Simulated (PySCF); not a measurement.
TiCp*(NH2)3, C₁₀H₂₁N₃Ti (singlet state).
Bonds: Ti1–C3, Ti1–C4, Ti1–C6, Ti1–C8, Ti1–C10, Ti1–N27, Ti1–N30, Ti1–N33, C2–C3, C3–C4, C3–C10, C4–C5, C4–C6, C6–C7, C6–C8, C8–C9, C8–C10, C10–C11. Hydrogens: H12, H13, H14 on C2; H15, H16, H17 on C5; H18, H19, H20 on C7; H21, H22, H23 on C9; H24, H25, H26 on C11; H28, H29 on N27; H31, H32 on N30; H34, H35 on N33.

Method: PBE0-D3(BJ)/def2-SVP geometry optimisation, gas phase (PySCF); density fitting, grid level 1; the optimiser is geomeTRIC in internal coordinates, started from a GFN2-xTB structure with every atom displaced at random (about 0.03 Å).

At the end of the run (lengths in Å): Ti1–N30 1.898, C4–C5 1.494, Ti1–N27 1.896, Ti1–N33 1.896, Ti1–C6 2.387, C3–C4 1.428, C7–H20 1.099, Ti1–C3–C2 123.1°, C8–Ti1–N33 107.6°, Ti1–C8–C9 121.6°, C2–C3–C4 125.3°, C4–Ti1–C3–C2 -121°, C3–Ti1–C6–C4 38°, C3–Ti1–C8–C6 79°, H34–N33–Ti1–C3 -164°, H31–N30–Ti1–C3 26°.

Question: These geometries were met on the way; a selection of coordinates is given. Order them by energy above the end point, lowest first.
A. Ti1–N30 1.900, C4–C5 1.495, Ti1–N27 1.890, Ti1–N33 1.892, Ti1–C6 2.413, C3–C4 1.427, C7–H20 1.099, Ti1–C3–C2 121.4°, C8–Ti1–N33 108.1°, Ti1–C8–C9 119.9°, C2–C3–C4 125.4°, C4–Ti1–C3–C2 -121°, C3–Ti1–C6–C4 38°, C3–Ti1–C8–C6 78°, H34–N33–Ti1–C3 -176°, H31–N30–Ti1–C3 40°
B. Ti1–N30 2.019, C4–C5 1.613, Ti1–N27 1.779, Ti1–N33 1.788, Ti1–C6 2.296, C3–C4 1.338, C7–H20 1.186, Ti1–C3–C2 130.8°, C8–Ti1–N33 115.3°, Ti1–C8–C9 128.8°, C2–C3–C4 131.7°, C4–Ti1–C3–C2 -129°, C3–Ti1–C6–C4 32°, C3–Ti1–C8–C6 76°, H34–N33–Ti1–C3 161°, H31–N30–Ti1–C3 58°
C. Ti1–N30 1.931, C4–C5 1.510, Ti1–N27 1.898, Ti1–N33 1.899, Ti1–C6 2.335, C3–C4 1.411, C7–H20 1.096, Ti1–C3–C2 128.5°, C8–Ti1–N33 114.4°, Ti1–C8–C9 127.0°, C2–C3–C4 127.1°, C4–Ti1–C3–C2 -124°, C3–Ti1–C6–C4 36°, C3–Ti1–C8–C6 78°, H34–N33–Ti1–C3 164°, H31–N30–Ti1–C3 56°
D. Ti1–N30 1.903, C4–C5 1.489, Ti1–N27 1.904, Ti1–N33 1.905, Ti1–C6 2.349, C3–C4 1.427, C7–H20 1.096, Ti1–C3–C2 126.3°, C8–Ti1–N33 113.3°, Ti1–C8–C9 125.3°, C2–C3–C4 125.3°, C4–Ti1–C3–C2 -121°, C3–Ti1–C6–C4 37°, C3–Ti1–C8–C6 79°, H34–N33–Ti1–C3 167°, H31–N30–Ti1–C3 54°
E. Ti1–N30 1.905, C4–C5 1.490, Ti1–N27 1.897, Ti1–N33 1.897, Ti1–C6 2.384, C3–C4 1.435, C7–H20 1.099, Ti1–C3–C2 122.7°, C8–Ti1–N33 110.7°, Ti1–C8–C9 122.0°, C2–C3–C4 124.5°, C4–Ti1–C3–C2 -120°, C3–Ti1–C6–C4 38°, C3–Ti1–C8–C6 79°, H34–N33–Ti1–C3 173°, H31–N30–Ti1–C3 48°

Answer: A (0.048 eV), E (0.100 eV), D (0.193 eV), C (0.359 eV), B (2.341 eV).

```csv
step,E above end (eV),"rms distance from the end, all atoms (Å)",largest force (eV/Å),rms shift of all bonds from the end (Å)
6,0.048,0.167,0.532,0.005
4,0.100,0.211,0.458,0.003
2,0.193,0.251,0.595,0.009
1,0.359,0.269,1.689,0.016
0,2.341,0.288,8.725,0.060
```

Rows stand in the order of the answer.

Timing: a run of the PBE0-D3(BJ)/def2-SVP geometry optimisation behind this (35 atoms in its input) took 19 min (wall time) on 2 threads of AMD EPYC 9R45, with a peak memory of 3.2 GiB. The host was shared with other jobs, which can slow a run.
